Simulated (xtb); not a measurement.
xtb input (GFN1-xTB):

```bash
xtb mol.xyz --gfn 1 --opt tight --chrg 0 --uhf 0
```
mol.xyz:
```
8

C     -1.18435373     0.16935220     0.19993842
C      0.30797163     0.19384436     0.42277407
F      0.96245726    -0.39075444    -0.66767914
H     -1.54195153    -0.85550142     0.09361523
H     -1.69398739     0.62584095     1.05159404
H     -1.44953683     0.72679353    -0.69919608
H      0.59445859    -0.37365740     1.31119492
H      0.68719436     1.21413485     0.51562919
```

Output:

```
           -------------------------------------------------
          |                Calculation Setup                |
           -------------------------------------------------

           -------------------------------------------------
          |                 G F N 1 - x T B                 |
           -------------------------------------------------

        Reference                      10.1021/acs.jctc.7b00118
      * Hamiltonian:
        H0-scaling (s, p, d)           1.850000    2.250000    2.000000
        zeta-weighting                 0.000000
      * Dispersion:
        s8                             2.400000
        a1                             0.630000
        a2                             5.000000
        s9                             0.000000
      * Repulsion:
        kExp                           1.500000
        rExp                           1.000000
      * Coulomb:
        alpha                          2.000000
        third order                    atomic
        anisotropic                    false
      * Halogen bond correction:
        rad-scale                      1.300000
        damping                        0.440000

          ...................................................
          :                      SETUP                      :
          :.................................................:
          :  # basis functions                  22          :
          :  # atomic orbitals                  22          :
          :  # shells                           16          :
          :  # electrons                        20          :
          :  # halogen bonds                     0          :
          :  max. iterations                   250          :
          :  Hamiltonian                  GFN1-xTB          :
          :  restarted?                      false          :
          :  GBSA solvation                  false          :
          :  PC potential                    false          :
          :  electronic temp.          300.0000000     K    :
          :  accuracy                    1.0000000          :
          :  -> integral cutoff          0.2500000E+02      :
          :  -> integral neglect         0.1000000E-07      :
          :  -> SCF convergence          0.1000000E-05 Eh   :
          :  -> wf. convergence          0.2000000E-04 e    :
          :  Broyden damping             0.4000000          :
          :  net charge                          0          :
          :  unpaired electrons                  0          :
          ...................................................

 iter      E             dE          RMSdq      gap      omega  full diag
   1    -12.1450258 -0.121450E+02  0.696E+00    8.65       0.0  T
   2    -12.1698986 -0.248728E-01  0.420E+00    9.10       1.0  T
   3    -12.1703051 -0.406466E-03  0.756E-01    9.39       1.0  T
   4    -12.1708152 -0.510160E-03  0.922E-02    9.33       1.0  T
   5    -12.1708392 -0.239892E-04  0.426E-02    9.32       1.0  T
   6    -12.1708499 -0.106454E-04  0.757E-03    9.31       4.7  T
   7    -12.1708501 -0.273943E-06  0.471E-04    9.31      75.0  T
[...]
         :::::::::::::::::::::::::::::::::::::::::::::::::::::

           -------------------------------------------------
          |                Property Printout                |
           -------------------------------------------------

    * Orbital Energies and Occupations

         #    Occupation            Energy/Eh            Energy/eV
      -------------------------------------------------------------
         1        2.0000           -0.8380696             -22.8050
         2        2.0000           -0.6672856             -18.1578
         3        2.0000           -0.6309024             -17.1677
         4        2.0000           -0.5883655             -16.0102
         5        2.0000           -0.5793336             -15.7645
         6        2.0000           -0.5562314             -15.1358
         7        2.0000           -0.5253866             -14.2965
         8        2.0000           -0.5228001             -14.2261
         9        2.0000           -0.4848036             -13.1922
        10        2.0000           -0.4803765             -13.0717 (HOMO)
        11                         -0.1371972              -3.7333 (LUMO)
        12                         -0.1255493              -3.4164
        13                         -0.0939123              -2.5555
        14                         -0.0747482              -2.0340
        15                         -0.0582454              -1.5849
        16                         -0.0141570              -0.3852
        17                          0.1135047               3.0886
        18                          0.2011763               5.4743
        19                          0.2647703               7.2048
        20                          0.3163144               8.6074
        21                          0.3351140               9.1189
        22                          0.4332701              11.7899
      -------------------------------------------------------------
                  HL-Gap            0.3431794 Eh            9.3384 eV
             Fermi-level           -0.3087869 Eh           -8.4025 eV
Note: The following floating-point exceptions are signalling: IEEE_DENORMAL
normal termination of xtb

  Mulliken/CM5 charges         n(s)   n(p)   n(d)
     1C    -0.10225 -0.25076   1.009  3.093  0.000
     2C     0.21129  0.12416   1.022  2.766  0.000
     3F    -0.29030 -0.32118   1.824  5.466  0.000
     4H     0.04628  0.09863   0.954  0.000  0.000
     5H     0.03604  0.08762   0.964  0.000  0.000
     6H     0.04628  0.09863   0.954  0.000  0.000
     7H     0.02633  0.08146   0.974  0.000  0.000
     8H     0.02633  0.08146   0.974  0.000  0.000

Wiberg/Mayer (AO) data.
largest (>0.10) Wiberg bond orders for each atom

 ---------------------------------------------------------------------------
     #   Z sym  total        # sym  WBO       # sym  WBO       # sym  WBO
 ---------------------------------------------------------------------------
     1   6 C    3.995 --     2 C    1.018     4 H    0.985     6 H    0.985
                             5 H    0.985
     2   6 C    3.879 --     1 C    1.018     7 H    0.976     8 H    0.976
                             3 F    0.905
     3   9 F    0.993 --     2 C    0.905
     4   1 H    1.004 --     1 C    0.985
     5   1 H    1.003 --     1 C    0.985
     6   1 H    1.004 --     1 C    0.985
     7   1 H    1.018 --     2 C    0.976
     8   1 H    1.018 --     2 C    0.976
 ---------------------------------------------------------------------------

Topologies differ in total number of bonds
Writing topology from bond orders to xtbtopo.mol

 dipole moment from electron density (au)
     X       Y       Z
  -0.4669   0.3593   0.6626  total (Debye):    2.254

           -------------------------------------------------
          |                Geometry Summary                 |
           -------------------------------------------------

      molecular mass/u    :       48.0595787
   center of mass at/Å    :        0.0786991      -0.0316261      -0.0539457
  moments of inertia/u·Å² :        0.1394804E+02   0.5282623E+02   0.6036060E+02
rotational constants/cm⁻¹ :        0.1208603E+01   0.3191148E+00   0.2792821E+00

 * 7 selected distances

     #   Z          #   Z                                           value/Å
     1   6 C        2   6 C                                       1.5158546 (max)
     2   6 C        3   9 F                                       1.3706626
     1   6 C        4   1 H                                       1.0894608
     1   6 C        5   1 H                                       1.0892311 (min)
     1   6 C        6   1 H                                       1.0894608
     2   6 C        7   1 H                                       1.0964281
     2   6 C        8   1 H                                       1.0964281

 * 3 distinct bonds (by element types)

   Z      Z             #   av. dist./Å        max./Å        min./Å
   1 H    6 C           5     1.0922018     1.0964281     1.0892311
   6 C    6 C           1     1.5158546     1.5158546     1.5158546
   6 C    9 F           1     1.3706626     1.3706626     1.3706626

optimized geometry written to: xtbopt.xyz

           -------------------------------------------------
          | TOTAL ENERGY              -12.071607161437 Eh   |
          | GRADIENT NORM               0.000023090595 Eh/α |
          | HOMO-LUMO GAP               9.338386422272 eV   |
           -------------------------------------------------

------------------------------------------------------------------------
------------------------------------------------------------------------
 total:
 SCF:
 ANC optimizer:
```
